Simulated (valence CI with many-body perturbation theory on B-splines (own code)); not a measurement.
Values are calculated unless marked as measured or tabulated.
## Bh92+: what the settings do

Method: configuration interaction combined with many-body perturbation theory (CI+MBPT): five valence electrons over a frozen Dirac-Fock core [Ne], radial functions for each j: 6 s, 6 p, 5 d, 3 f, 1 g, with the one-electron correlation potential Σ1, the two-electron term Σ2, the three-electron term Σ3, Breit, model QED; selected CI, second order for the rest, scaled by the run's own slope (own B-spline code, finite nucleus).

No measured spectrum was set against this ion. As an estimate, large intervals hold to a few tenths of a per cent, small ones and those within an open d or f shell to about a per cent. Among the levels kept, up to 870 cm⁻¹ of a level comes from second order outside the variational space, and about a tenth of that is noise between levels of different J, which matters for small intervals.

The reference run has the lowest level (3s^2 3p1/2^2 3p3/2) J=3/2 and an ionisation energy of 14503.1 eV. Its largest variational space holds 9999 state functions.

Levels are named by their leading jj configuration (3d3/2^4 stands for four electrons in 3d with j = 3/2), which in mixed levels can hold well under half, so a name can repeat and another be missing. Letters in brackets count levels of one name in rising energy.

Changed runs:
A. Davidson tolerance 2e-05 → 0.001; orbitals per symmetry with explicit Σ2 and valence Breit (the others get mean screening factors) 5 → 2
B. selection threshold (hartree) 2e-08 → 2e-07; highest l in the core sums 6 → 5
C. hole-hole ladder in Σ2 on → off
D. scale of Σ1 1 → 2 (bad on purpose)

Excitation energies of the reference run in cm⁻¹, and shifts in cm⁻¹:

```tsv
Level	Reference	A	B	C	D
(3s^2 3p1/2^2 3d3/2) J=3/2	3004280	-55	-125	-538	-3232
(3s^2 3p1/2^2 3d5/2) J=5/2	6753720	-37	-94	-543	-40
(3s^2 3p1/2 3p3/2^2) J=3/2	18396400	-225	+9.3	-358	+4992
(3s^2 3p1/2 3p3/2^2) J=5/2	18524400	-436	+9.2	-310	+4981
(3s^2 3p1/2 3p3/2^2) J=1/2	18734700	-81	+8.7	-207	+4992
(3s 3p1/2^2 3p3/2^2) J=5/2	21003500	-355	-14	-243	+1404
(3s^2 3p1/2 3p3/2 3d3/2) J=3/2 [a]	21246200	-215	-77	-569	+1628
(3s^2 3p1/2 3p3/2 3d3/2) J=5/2 [a]	21333900	-470	-112	-834	+1745
(3s^2 3p1/2 3p3/2 3d3/2) J=1/2 [a]	21351600	-66	-74	-522	+1621
(3s^2 3p1/2 3p3/2 3d3/2) J=1/2 [b]	21419100	-139	-74	-546	+1618
(3s^2 3p1/2 3p3/2 3d3/2) J=3/2 [b]	21434800	-308	-87	-641	+1654
(3s^2 3p1/2 3p3/2 3d3/2) J=7/2	21472300	-657	-116	-830	+1759
Ionisation energy (eV)	14503.1	-0.014	+0.0028	-0.066	+1.0
```

Run times: 5 timed runs behind this took 22 to 28 s of wall time each (median 27 s), on one thread of Arm Neoverse N1. The hosts were shared with other jobs, which can slow a run.
